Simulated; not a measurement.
The chromium ion Cr11+, configuration [Ne] 3s2 3p1.

Method: scalar-relativistic Kohn-Sham, MS2 meta-GGA, spin-polarised, spherical densities, finite nucleus; open shells are filled with parallel spins first; meta-GGA in the generalised Kohn-Sham scheme; Fermi nuclear charge, rms radius 3.6452 fm; computed with a radial shooting solver on a logarithmic mesh with Libxc functionals.

Energy parts (Ry):
total: -2003.84523
kinetic: 2025.86810
electron-nucleus: -4484.03190
Hartree: 534.93016
exchange-correlation: -80.61158

Orbitals (lengths in bohr, moments of r in powers of bohr; <r^-3> diverges for s and p1/2; r(max) is where P^2 peaks):
orbital  occ.  eigenvalue (Ry)   r(max)  <r^-3>
1s up       1        -455.4666  0.04160       -
1s down     1        -455.4153  0.04160       -
2s up       1        -70.81641   0.2418       -
2s down     1        -70.79832   0.2419       -
2p up       3        -62.82249   0.1970   368.0
2p down     3        -62.76298   0.1972   367.6
3s up       1        -23.22804   0.7160       -
3s down     1        -22.88186   0.7166       -
3p up       1        -20.82858   0.7120   67.28
3p down     0        -20.51851   0.7130   66.90

The highest occupied level is 3p up at -283.39 eV. The density falls to 0.001 e/bohr^3 at r = 1.78 bohr. For comparison, the ionisation energy in NIST's Atomic Spectra Database is 297 eV (semi-empirical). In exact Kohn-Sham theory the highest level is minus the ionisation energy, but local and semilocal functionals leave it too shallow, through self-interaction and a potential that decays too fast; potentials with the right tail come closer. Spin moment in Bohr magnetons: 1. The spin density at the nucleus is 0.5603 e/bohr^3 (1s -0.6261, 2s 0.5826, 3s 0.6038). The electron density at the nucleus is 1.158e+04 e/bohr^3 (large components only).

Run time: the run behind this took 0.08 s (wall time) on one thread (processor not recorded).
